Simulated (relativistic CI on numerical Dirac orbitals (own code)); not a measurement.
# Electric-dipole lines of Mt¹²⁺

These numbers are calculated, not measured: Dirac-Coulomb-Breit CI, orbitals from a KLI potential per configuration, model QED (radiative potential, 1s self-energy scaled to tabulated hydrogen-like ionisation energies), unscaled Slater integrals (own radial code, finite nucleus).

CI space (outside the closed core [Xe] 4f14): 5d10.5f11.6s2.6p6, 5d10.5f13.6s2.6p4, 5d10.5f12.6s2.6p5, 5d10.5f11.6s2.6p5.6d, 5d10.5f13.6p6, 5d10.5f13.6s.6p5, 5d10.5f12.6s.6p6, 5d10.5f12.6s2.6p4.6d, 5d10.5f11.6s2.6p5.6f, 5d10.5f12.6s2.6p4.7s, 5d10.5f11.6s.6p6.6d, 5d10.5f11.6s2.6p5.7s, 5d10.5f12.6s2.6p4.7p, 5d10.5f10.6s2.6p6.7s, 5d9.5f12.6s2.6p6, 5d10.5f9.6s2.6p6.7s2, 5d10.5f12.6p6.7s. Levels of other configurations are missing.

```
λ vac (nm)                            Lower                               Upper   A (s⁻¹)        gf  Branching (%)
    15.869   5d10.5f13.6s2.6p4 4G°_11/2 [2]   5d10.5f12.6s2.6p4.6d 4F_9/2 [383]  2.42e+10  9.13e-01           57.3
    15.901    5d10.5f13.6s2.6p4 2G°_9/2 [1]  5d10.5f12.6s2.6p4.6d 4H_11/2 [376]  1.03e+10  4.70e-01           91.1
    15.942    5d10.5f13.6s2.6p4 2G°_9/2 [1]   5d10.5f12.6s2.6p4.6d 2F_7/2 [367]  1.09e+10  3.31e-01           69.5
    15.954    5d10.5f13.6s2.6p4 2D°_3/2 [3]   5d10.5f12.6s2.6p4.6d 2D_5/2 [390]  1.53e+10  3.51e-01           22.8
    15.961    5d10.5f13.6s2.6p4 2F°_7/2 [4]   5d10.5f12.6s2.6p4.6d 2D_5/2 [390]  2.30e+10  5.27e-01           34.1
    15.993   5d10.5f13.6s2.6p4 4G°_11/2 [2]  5d10.5f12.6s2.6p4.6d 4G_11/2 [361]  6.04e+09  2.78e-01           47.1
    15.998   5d10.5f13.6s2.6p4 4G°_11/2 [2]  5d10.5f12.6s2.6p4.6d 4H_13/2 [359]  1.47e+10  7.91e-01           84.0
    16.004    5d10.5f13.6s2.6p4 2F°_7/2 [4]   5d10.5f12.6s2.6p4.6d 4F_9/2 [383]  8.73e+09  3.35e-01           20.7
    16.020    5d10.5f13.6s2.6p4 2F°_7/2 [4]   5d10.5f12.6s2.6p4.6d 2F_7/2 [381]  1.11e+10  3.40e-01           46.6
    16.100    5d10.5f13.6s2.6p4 2G°_9/2 [1]  5d10.5f12.6s2.6p4.6d 2H_11/2 [336]  3.00e+10  1.40e+00           76.4
    16.122    5d10.5f13.6s2.6p4 2D°_5/2 [5]   5d10.5f12.6s2.6p4.6d 2D_5/2 [390]  1.43e+10  3.34e-01           21.2
    16.138    5d10.5f13.6s2.6p4 2D°_5/2 [5]   5d10.5f12.6s2.6p4.6d 2F_7/2 [387]  1.15e+10  3.59e-01           54.2
    16.148    5d10.5f13.6s2.6p4 2G°_9/2 [1]  5d10.5f12.6s2.6p4.6d 4G_11/2 [331]  1.29e+10  6.07e-01           48.3
    16.167   5d10.5f13.6s2.6p4 4G°_11/2 [2]  5d10.5f12.6s2.6p4.6d 4G_11/2 [331]  8.22e+09  3.87e-01           30.7
    16.197   5d10.5f13.6s2.6p4 4G°_11/2 [2]  5d10.5f12.6s2.6p4.6d 4H_13/2 [325]  4.51e+10  2.48e+00           84.7
    16.204    5d10.5f13.6s2.6p4 2F°_7/2 [4]   5d10.5f12.6s2.6p4.6d 4D_7/2 [346]  1.73e+10  5.46e-01           70.6
    16.212    5d10.5f13.6s2.6p4 2G°_9/2 [1]   5d10.5f12.6s2.6p4.6d 4F_9/2 [321]  6.04e+09  2.38e-01           62.9
    16.219    5d10.5f13.6s2.6p4 2D°_5/2 [5]   5d10.5f12.6s2.6p4.6d 2F_5/2 [375]  1.45e+10  3.44e-01           61.2
    16.231    5d10.5f13.6s2.6p4 2D°_3/2 [3]   5d10.5f12.6s2.6p4.6d 2D_3/2 [341]  1.81e+10  2.86e-01           64.8
    16.272    5d10.5f13.6s2.6p4 2G°_9/2 [1]   5d10.5f12.6s2.6p4.6d 4F_9/2 [314]  2.84e+10  1.13e+00           63.2
    16.295   5d10.5f13.6s2.6p4 4G°_11/2 [2]  5d10.5f12.6s2.6p4.6d 4G_11/2 [313]  1.48e+10  7.05e-01           80.0
    16.318    5d10.5f13.6s2.6p4 2F°_7/2 [4]   5d10.5f12.6s2.6p4.6d 4F_9/2 [329]  1.18e+10  4.70e-01           50.3
    16.335    5d10.5f13.6s2.6p4 2F°_7/2 [4]   5d10.5f12.6s2.6p4.6d 2F_7/2 [326]  9.98e+09  3.19e-01           37.8
    16.376   5d10.5f13.6s2.6p4 4G°_11/2 [2]  5d10.5f12.6s2.6p4.6d 2K_13/2 [303]  4.81e+09  2.71e-01           80.2
    16.383    5d10.5f13.6s2.6p4 2D°_3/2 [3]   5d10.5f12.6s2.6p4.6d 2D_3/2 [319]  1.73e+10  2.79e-01           74.2
    16.524    5d10.5f13.6s2.6p4 2G°_9/2 [1]   5d10.5f12.6s2.6p4.6d 2G_9/2 [286]  6.08e+09  2.49e-01           51.0
    21.293  5d10.5f12.6s2.6p5 4H°_13/2 [13]  5d10.5f12.6s2.6p4.6d 4G_11/2 [382]  9.58e+09  7.81e-01           41.1
    21.571  5d10.5f12.6s2.6p5 4H°_13/2 [13]  5d10.5f12.6s2.6p4.6d 4I_15/2 [352]  9.62e+09  1.07e+00           83.7
    21.858  5d10.5f12.6s2.6p5 4H°_13/2 [13]  5d10.5f12.6s2.6p4.6d 4H_13/2 [325]  5.59e+09  5.61e-01           10.5
    22.908  5d10.5f12.6s2.6p5 4I°_15/2 [14]  5d10.5f12.6s2.6p4.6d 4H_13/2 [260]  8.25e+09  9.09e-01           61.9
```

Terms are leading LS components. Brackets give the number of a level in order of energy, since labels repeat. The list gives strong lines, with weight on those to low levels, without lines whose two gauges differ by over a factor of 2.5, among the lowest 400 of 9932 levels, so that lines to higher ones, which can be the strongest, are missing. Levels whose partners in the same complex of configurations lie outside the list can be far off, and so can their lines. Rates are taken at the computed energies, electric ones in the length gauge.

At this charge transitions that keep the count of f electrons are usually good to a few per cent. Levels and lines within the n = 5 or 6 shells can be off by up to 10 % or somewhat more, and those that change n by about 2 %, since core polarisation is missing. Levels that differ in their count of f electrons can be misplaced by several ten thousand cm⁻¹, since the correlation energy of f electrons is missing or only estimated; rates across such gaps can be off by orders of magnitude. The computed lowest level isn't the tabulated ground level, which NIST ASD gives as 5f11 4I°15/2; for such ions that label comes from theory and may be the wrong one.

LS names give the leading component of a level, which can be under half, so a name can repeat, a term be missing and a line seem to break the LS rules.

Timing: the run behind this needed 12 s of wall time on one thread (processor not recorded).
